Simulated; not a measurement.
Abstraction of H: SiH2(CH3)(CN) + N2H3 → SiH(CH3)(CN) + N2H4

Gas-phase species: SiH2(CH3)(CN), singlet; N2H3 (hydrazinyl radical) `[NH]N`, doublet; SiH(CH3)(CN), doublet; N2H4 (hydrazine) `NN`, singlet. A radical takes H: the energy is the difference in strength between the Si–H bond broken and the N–H bond made.

Shapes, held fixed at every level: PBE0-D4/def2-TZVP. Flexible molecules stand in one conformer, not always the lowest. Programs: an electronic-structure code. The zero-point and thermal change to 298 K, harmonic and unscaled (PBE0-D4/def2-TZVP), is +11.8 kJ/mol.

| level | kind | ΔH(298 K) (kJ/mol) | less CCSD(T)/CBS estimate |
| --- | --- | --- | --- |
| MP2/def2-SVP | perturbation theory | +46.6 | +3.2 |
| HF/def2-SVP | Hartree–Fock | +61.8 | +18.4 |
| SPW92/def2-TZVPP | LDA | +30.4 | -13.0 |
| r2SCAN-D4/def2-TZVPP | meta-GGA | +46.6 | +3.2 |
| B3LYP-D4/def2-TZVPP | global hybrid | +50.5 | +7.1 |
| BHLYP-D4/def2-TZVPP | global hybrid | +55.2 | +11.8 |
| CCSD/def2-SVP | coupled cluster or CI | +47.5 | +4.1 |
| CCSD(T)/CBS estimate | coupled cluster or CI | +43.4 | 0.0 |

The highest level, CCSD(T)/CBS estimate, gives ΔH(298 K) = +43.4 kJ/mol; the levels span +30.4 to +61.8. The column of differences is taken from that level and isn't an error. No measured value is set beside it here. Spin contamination: SiH(CH3)(CN) (⟨S²⟩ up to 0.81). Open shells run unrestricted. The CBS estimate extrapolates MP2 from def2-TZVPP and def2-QZVPP and adds CCSD(T) − MP2 in the triple-zeta set, cores frozen.

Run times: 32 timed runs behind this (inputs of 5 to 9 atoms) needed 0.35 s to 3.7 min of wall time each (median 3.5 s), on 2 to 4 threads of AMD EPYC 7R13 or Arm Neoverse V1 (where recorded), plus one NVIDIA H100 GPU for 3 of the runs. Some hosts and some GPUs were shared, and the program was a development build.
